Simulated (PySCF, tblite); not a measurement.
Species: C₃H₉N₃Si₂.
Geometry (GFN2-xTB, Å), atoms numbered from 1 in this order:
```
atom  x, y, z in Å
C1     0.1368    1.6114    1.8510
N2    -0.6857    0.8805    1.2630
Si3   -0.6025   -0.1297   -0.1503
C4    -0.9212   -1.8811    0.5095
N5    -1.9199    0.2563   -1.2066
Si6    1.3021    0.0336   -1.4649
C7     2.7536    0.3656   -0.3323
N8     3.6163    0.5644    0.3977
H9     1.1786    1.7511    1.5472
H10   -0.1788    2.1583    2.7367
H11   -1.2372   -2.5349   -0.2966
H12   -1.7006   -1.8790    1.2645
H13   -0.0296   -2.3080    0.9577
H14   -1.9991    1.1967   -1.5593
H15   -2.8365   -0.0731   -0.9483
H16    1.3748    1.1702   -2.3966
H17    1.7418   -1.1704   -2.1821
```

Jobs on this species (17 atoms, 76 electrons) with PySCF (density fitting). Hardware of each: one thread of an Arm Neoverse N1, shared host. Times come from a shared host and carry two figures at best.

Task: Rank these jobs by wall time, shortest first.
A. PBE0/def2-SVPD; 8 singlets by full TDDFT, 3 Tamm–Dancoff triplets, polarisability; 240 basis functions
C. PBE0/pcSseg-1; shieldings, charges and field gradients; 195 basis functions

Result: C (57 s), A (93 s).

All jobs:

| level and settings | work | basis functions | SCF cycles | wall time |
| --- | --- | --- | --- | --- |
| PBE0/pcSseg-1 | shieldings, charges and field gradients | 195 | 14 | 57 s |
| PBE0/def2-SVPD | 8 singlets by full TDDFT, 3 Tamm–Dancoff triplets, polarisability | 240 | 14 | 93 s |
